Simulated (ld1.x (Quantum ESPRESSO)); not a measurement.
# Au TM: all-electron and pseudo phase curves

| Item | Value |
| --- | --- |
| Element | gold (Au) |
| Generator | ld1.x (Quantum ESPRESSO) 7.5 |
| Type | norm-conserving Troullier–Martins (Kleinman–Bylander form) |
| Functional | PBE |
| Relativity | scalar-relativistic |
| Frozen core | [Kr] 4d10 4f14 |
| Valence charge | 19 |
| Reference configuration | 5s2 5p6 5d10 6s0.75 6p0.25 |
| Partial waves | 5s (bound): rc 1.05 bohr; 5p (bound): rc 1.55 bohr; 5d (bound): rc 1.90 bohr |
| Local potential | all-electron potential smoothed inside 1.45 bohr (lloc = -1) |
| Core correction | none |

Occupied shells without a wave of their own: 6p, 6s. They enter only through the test configuration that unscreens the potential.

The phase is arctan(r·u′/u) with u = r·R(r), unwrapped; energies in Ry, scanned from -10 to 5 Ry. A pole is an energy at which the radial function vanishes at the test radius. The pseudo phase is shifted by a multiple of π to meet the all-electron one at the reference energy, and phase errors are pseudo minus all-electron; the curves can meet again beyond the range given. Levels narrower than the energy grid can be missing from the lists of poles.

Problem. For each channel, where are the poles, and over which energies does the pseudopotential scatter like the atom?

Solution.

```tsv
channel	radius (bohr)	reference energy (Ry)	poles, all-electron	poles, pseudo	unbroken range about the reference energy with phases within 0.05 rad	phase error 1 Ry above the reference energy (rad)
s	2.04	-8.01	-7.92	-7.92	below -0.7	+0.000
p	2.04	-4.44	-4.17	-4.17	below 1.6	-0.000
d	2.04	-0.55	0.59	0.59	below 4.8	-0.000
```

Phases in the p channel:

```tsv
E (Ry)	all-electron	pseudo
-10.00	1.401	1.401
-9.76	1.398	1.398
-9.52	1.395	1.395
-9.28	1.392	1.392
-9.04	1.388	1.388
-8.80	1.385	1.385
-8.56	1.381	1.381
-8.32	1.377	1.377
-8.08	1.373	1.373
-7.84	1.368	1.368
-7.60	1.362	1.362
-7.36	1.356	1.356
-7.12	1.350	1.349
-6.88	1.342	1.342
-6.64	1.333	1.333
-6.40	1.322	1.322
-6.16	1.308	1.308
-5.92	1.291	1.290
-5.68	1.266	1.266
-5.44	1.229	1.229
-5.20	1.163	1.163
-4.96	1.008	1.007
-4.72	0.293	0.291
-4.48	-1.226	-1.226
-4.24	-1.531	-1.531
-4.00	-1.631	-1.631
-3.76	-1.681	-1.681
-3.52	-1.714	-1.714
-3.28	-1.738	-1.738
-3.04	-1.758	-1.758
-2.80	-1.775	-1.776
-2.56	-1.792	-1.792
-2.32	-1.807	-1.808
-2.08	-1.823	-1.824
-1.84	-1.839	-1.840
-1.60	-1.857	-1.857
-1.36	-1.875	-1.876
-1.12	-1.896	-1.897
-0.88	-1.919	-1.920
-0.64	-1.944	-1.947
-0.40	-1.974	-1.977
-0.16	-2.009	-2.013
0.08	-2.051	-2.057
0.32	-2.102	-2.109
0.56	-2.165	-2.175
0.80	-2.245	-2.260
1.04	-2.349	-2.370
1.28	-2.485	-2.517
1.52	-2.666	-2.713
1.76	-2.899	-2.963
2.00	-3.174	-3.251
2.24	-3.459	-3.538
2.48	-3.712	-3.784
2.72	-3.914	-3.974
2.96	-4.068	-4.117
3.20	-4.184	-4.225
3.44	-4.273	-4.308
3.68	-4.342	-4.372
3.92	-4.397	-4.424
4.16	-4.442	-4.466
4.40	-4.479	-4.502
4.64	-4.511	-4.531
4.88	-4.537	-4.557
```

Cost: the calculation behind this took 2.6 s of wall time on one thread (processor not recorded).
